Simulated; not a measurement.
All-electron atom: Ac XVI in [Xe] 4f14 5d6 (the NIST ground configuration).

Calculated with a radial shooting solver on a logarithmic mesh with Libxc functionals: Dirac Kohn-Sham, PBE, spin-unpolarised, spherical densities, finite nucleus; open shells fill j = l - 1/2 first; Fermi nuclear charge, rms radius 5.6697 fm.

Energy parts (hartree):
| part | energy |
|---|---|
| total | -25704.0685 |
| kinetic | 30930.5733 |
| electron-nucleus | -65111.4620 |
| Hartree | 8917.2837 |
| exchange-correlation | -440.4634 |

Orbitals (lengths in bohr, moments of r in powers of bohr; r(max) is where P^2 peaks):
| orbital | occ. | eigenvalue (hartree) | r(max) | <r^2> | small-component weight |
|---|---|---|---|---|---|
| 1s1/2 | 2 | -3933.329 | 0.008617 | 0.0002874 | 1.18e-01 |
| 2s1/2 | 2 | -733.5800 | 0.05105 | 0.004257 | 2.76e-02 |
| 2p1/2 | 2 | -707.5468 | 0.03672 | 0.002950 | 2.78e-02 |
| 2p3/2 | 4 | -588.1168 | 0.04526 | 0.004119 | 2.38e-02 |
| 3s1/2 | 2 | -190.2847 | 0.1438 | 0.02751 | 9.43e-03 |
| 3p1/2 | 2 | -178.3376 | 0.1334 | 0.02478 | 9.39e-03 |
| 3p3/2 | 4 | -151.0533 | 0.1504 | 0.03095 | 8.22e-03 |
| 3d3/2 | 4 | -131.6991 | 0.1160 | 0.02333 | 8.11e-03 |
| 3d5/2 | 6 | -126.0665 | 0.1206 | 0.02498 | 7.81e-03 |
| 4s1/2 | 2 | -54.55155 | 0.3208 | 0.1285 | 3.38e-03 |
| 4p1/2 | 2 | -49.19738 | 0.3170 | 0.1286 | 3.28e-03 |
| 4p3/2 | 4 | -42.18493 | 0.3504 | 0.1568 | 2.83e-03 |
| 4d3/2 | 4 | -33.53205 | 0.3387 | 0.1576 | 2.63e-03 |
| 4d5/2 | 6 | -32.22766 | 0.3485 | 0.1667 | 2.52e-03 |
| 4f5/2 | 6 | -20.88596 | 0.2990 | 0.1634 | 2.18e-03 |
| 4f7/2 | 8 | -20.55492 | 0.3033 | 0.1679 | 2.14e-03 |
| 5s1/2 | 2 | -18.90694 | 0.6688 | 0.5460 | 1.09e-03 |
| 5p1/2 | 2 | -16.83367 | 0.6888 | 0.5901 | 1.01e-03 |
| 5p3/2 | 4 | -15.12817 | 0.7554 | 0.7040 | 8.80e-04 |
| 5d3/2 | 4 | -11.97605 | 0.8118 | 0.8460 | 7.34e-04 |
| 5d5/2 | 2 | -11.69615 | 0.8319 | 0.8854 | 7.08e-04 |

The highest occupied level is 5d5/2 at -318.27 eV. The electron density at the nucleus is 4.845e+06 e/bohr^3. Summed over all electrons, <r^2> = 15.84 bohr^2, which gives a Langevin (diamagnetic) susceptibility term of -12.5 x 10^-6 cm^3/mol. The density falls to 0.001 e/bohr^3 at r = 2.00 bohr.

Run time: the run behind this took 0.17 s (wall time) on one thread (processor not recorded).
